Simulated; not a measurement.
Charge is removed step by step from the 5f down level of neutral dubnium, starting from [Rn] 5f(up 7, down 7) 6d3 7s2. Calculated with a radial shooting solver on a logarithmic mesh with Libxc functionals: scalar-relativistic Kohn-Sham, PBE, spin-polarised, spherical densities, point nucleus; open shells are filled with parallel spins first (spin-orbit coupling, left out, can overturn this in heavy ions).

removed (e)  E - E(0) (eV)  eigenvalue (eV)  E minus straight line (eV)
0                    0.000          -23.035                       0.000
0.125                2.988          -24.636                      -0.753
0.25                 6.180          -26.291                      -1.303
0.375                9.582          -27.994                      -1.642
0.5                 13.200          -29.743                      -1.766
0.625               17.039          -31.534                      -1.669
0.75                21.104          -33.364                      -1.345
0.875               25.400          -35.231                      -0.790
1                   29.932          -37.133                       0.000

Removing the whole electron costs 29.932 eV by Delta-SCF, against 23.035 eV from minus the eigenvalue at the starting occupation. Slater's transition state (half an electron removed) gives 29.743 eV. Integrating minus the eigenvalue over the occupation (Janak's theorem) gives 29.856 eV. In this scalar-relativistic scheme the density is built from large components alone, so the theorem holds only approximately. The mean slope of the eigenvalue, de/dn, is 14.1 eV per electron.

Run times: 9 timed runs behind this took 0.45 to 0.48 s of wall time each (median 0.45 s), on one thread (processor not recorded).
